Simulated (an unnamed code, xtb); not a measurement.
PBE against PBE0 for GeH2(SiH3)2, multiplicity 1. Each level is taken at its own relaxed geometries (xtb for GFN2-xTB; the unnamed code for the rest; where no basis is named, def2-TZVP; correlated levels with the program's default frozen cores; DFT functionals carry a dispersion term only where D3 is named).

The structure compared is the lowest at PBE0 among those that both levels reach and that pass the checks made (modes over 15 cm⁻¹, clear bonding, no singlet with degenerate open orbitals and, where defined, T1 under 0.022 for singlets or 0.03 for open shells and <S²> within 0.1 of the pure value). Its geometry at PBE0:

```xyz
11

Ge     0.6807     0.6807     0.0000
H      1.4896     1.1630     1.2199
H      1.1630     1.4896    -1.2199
Si    -1.6329     1.1096     0.3671
H     -2.4215     0.6750    -0.8164
H     -2.1046     0.3529     1.5571
H     -1.8712     2.5595     0.5957
Si     1.1096    -1.6329    -0.3671
H      0.6750    -2.4215     0.8164
H      0.3529    -2.1046    -1.5571
H      2.5595    -1.8712    -0.5957
```
Charge 0, spin multiplicity 1.

```
quantity                                                      GFN2-xTB  PBE   PBE0    MP2
------------------------------------------------------------  --------  ---  -----  -----
Cs saddle (mode on H atoms) above the C2v minimum (kcal/mol)         -  [?]    0.7    0.8
mean Ge–H bond (Å)                                               1.519  [?]  1.541  1.532
mean Si–Ge bond (Å)                                              2.343  [?]  2.381  2.374
mean Si–H bond (Å)                                               1.464  [?]  1.487  1.479
highest mode (cm⁻¹)                                               2252  [?]   2232   2294
harmonic zero-point energy (kcal/mol)                            38.65  [?]  40.78  42.09
```

Task: Estimate the withheld PBE values from the levels shown.

Result: 
- Cs saddle (mode on H atoms) above the C2v minimum (kcal/mol), PBE: 0.7
- mean Ge–H bond (Å), PBE: 1.552
- mean Si–Ge bond (Å), PBE: 2.392
- mean Si–H bond (Å), PBE: 1.496
- highest mode (cm⁻¹), PBE: 2172
- harmonic zero-point energy (kcal/mol), PBE: 39.49

PBE − PBE0: Cs saddle (mode on H atoms) above the C2v minimum (kcal/mol) 0.0; mean Ge–H bond (Å) +0.011; mean Si–Ge bond (Å) +0.011; mean Si–H bond (Å) +0.009; highest mode (cm⁻¹) -60; harmonic zero-point energy (kcal/mol) -1.30.

A dash: that level gave no like point that passes the checks.

From some starts the two end differently, for example:
- square pyramidal with the centre at the apex: PBE gives same bonds, tetrahedral (C2v minimum); PBE0 gives lost Ge–Si; formed Si–H, centre pyramidal, angles summing to 282° (bonds: 2 Ge–H, 1 Ge–Si, 7 H–Si) (C1 minimum, +34.7 kcal/mol above the structure compared). PBE0 reaches the first structure from another start.

Energy differences are electronic, without zero-point terms. The ab initio and DFT runs are restricted. MP2 started from a stationary point reached with PBE/def2-TZVP. Only some starts were tried; other isomers or loose complexes may lie lower. Modes are matched by rank, not by symmetry. 

PBE0 is itself an approximate functional, so these are differences between two approximations. Differences are taken before rounding.
Bonds are judged by distance (1.2 times the sum of covalent radii, 1.32 for bridging hydrogen, 1.5 where pieces are held stiffly; atoms across a flat four-ring of two O, N, S or halogen bridges, and doubly bridged s-block atoms, are not joined).
